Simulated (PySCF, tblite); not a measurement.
Isomers of C6H9ClF (doublet state), one GFN2-xTB conformer each. Single-point energies are computed at B3LYP/pcH-1 (PySCF, gas phase, no added dispersion term), electronic only. GFN2-xTB treats the open shell by occupation alone, and not every SCF solution was tested for stability.

```
                    SMILES  GFN2-xTB relative energy (kcal/mol)
CC[C@@H]1[CH][C@](F)(Cl)C1                                  5.5
        [CH2]CC/C(=C/F)CCl                                 23.1
          C=C(C)[C](F)CCCl                                  0.0
      C=CC[C@@H]([CH]F)CCl                                 22.8
      [CH2]CC/C(F)=C(/C)Cl                                 16.3
```

Conformers: `[CH3:1][CH2:2][C@@H:3]1[CH:4][C@:5]([F:6])([Cl:7])[CH2:8]1` (doublet state) with C1–C2–C3–C4 177°; `[CH2:1][CH2:2][CH2:3]/[C:4](=[CH:5]/[F:6])[CH2:7][Cl:8]` (doublet state) with H–C1–C2–C3 83° and -88°, C1–C2–C3–C4 -67°, C2–C3–C4–C5 96°, C3–C4–C7–Cl8 -67°; `[CH2:1]=[C:2]([CH3:3])[C:4]([F:5])[CH2:6][CH2:7][Cl:8]` (doublet state) with C1–C2–C4–F5 178°, C2–C4–C6–C7 86°, C4–C6–C7–Cl8 -178°; `[CH2:1]=[CH:2][CH2:3][C@@H:4]([CH:5][F:6])[CH2:7][Cl:8]` (doublet state) with C1–C2–C3–C4 113°, C2–C3–C4–C5 174°, C3–C4–C5–F6 -80°, C3–C4–C7–Cl8 -64°; `[CH2:1][CH2:2][CH2:3]/[C:4]([F:5])=[C:6](/[CH3:7])[Cl:8]` (doublet state) with H–C1–C2–C3 -91° and 78°, C1–C2–C3–C4 179°, C2–C3–C4–F5 -91°.

What does B3LYP/pcH-1 give for the same structures?

```json
{"SMILES": "C=C(C)[C](F)CCCl", "B3LYP/pcH-1 E (Eh)": "-794.07647", "B3LYP/pcH-1 (kcal/mol)": "0.0", "GFN2-xTB (kcal/mol)": "0.0", "point group": "C1"}
{"SMILES": "[CH2]CC/C(F)=C(/C)Cl", "B3LYP/pcH-1 E (Eh)": "-794.04744", "B3LYP/pcH-1 (kcal/mol)": "18.2", "GFN2-xTB (kcal/mol)": "16.3", "point group": "C1"}
{"SMILES": "CC[C@@H]1[CH][C@](F)(Cl)C1", "B3LYP/pcH-1 E (Eh)": "-794.04336", "B3LYP/pcH-1 (kcal/mol)": "20.8", "GFN2-xTB (kcal/mol)": "5.5", "point group": "C1"}
{"SMILES": "[CH2]CC/C(=C/F)CCl", "B3LYP/pcH-1 E (Eh)": "-794.04070", "B3LYP/pcH-1 (kcal/mol)": "22.4", "GFN2-xTB (kcal/mol)": "23.1", "point group": "C1"}
{"SMILES": "C=CC[C@@H]([CH]F)CCl", "B3LYP/pcH-1 E (Eh)": "-794.04066", "B3LYP/pcH-1 (kcal/mol)": "22.5", "GFN2-xTB (kcal/mol)": "22.8", "point group": "C1"}
```

Both levels put the same isomer lowest; measured from each level's own lowest isomer, the values differ by up to 15.3 kcal/mol (CC[C@@H]1[CH][C@](F)(Cl)C1: 5.5 against 20.8). Neighbours under 5.0 kcal/mol apart ([CH2]CC/C(F)=C(/C)Cl and CC[C@@H]1[CH][C@](F)(Cl)C1; CC[C@@H]1[CH][C@](F)(Cl)C1 and [CH2]CC/C(=C/F)CCl; [CH2]CC/C(=C/F)CCl and C=CC[C@@H]([CH]F)CCl) can change places with a better method, another conformer or zero-point energy.

What happens when harmonic zero-point energies from GFN2-xTB frequencies are added?

```
                    SMILES  ZPE (kcal/mol)  electronic (kcal/mol)  with ZPE (kcal/mol)
          C=C(C)[C](F)CCCl            82.7                    0.0                  0.0
      [CH2]CC/C(F)=C(/C)Cl            81.7                   18.2                 17.2
CC[C@@H]1[CH][C@](F)(Cl)C1            83.5                   20.8                 21.6
        [CH2]CC/C(=C/F)CCl            82.0                   22.4                 21.7
      C=CC[C@@H]([CH]F)CCl            82.5                   22.5                 22.3
```

The zero-point energies span 1.8 kcal/mol. The order is unchanged.

Wall-clock times with 17 atoms in the input: PySCF (5 runs), 79 s to 2.1 min each. They ran on one thread of various AMD EPYC and Arm Neoverse processors. The hosts were shared with other jobs, which can slow a run.
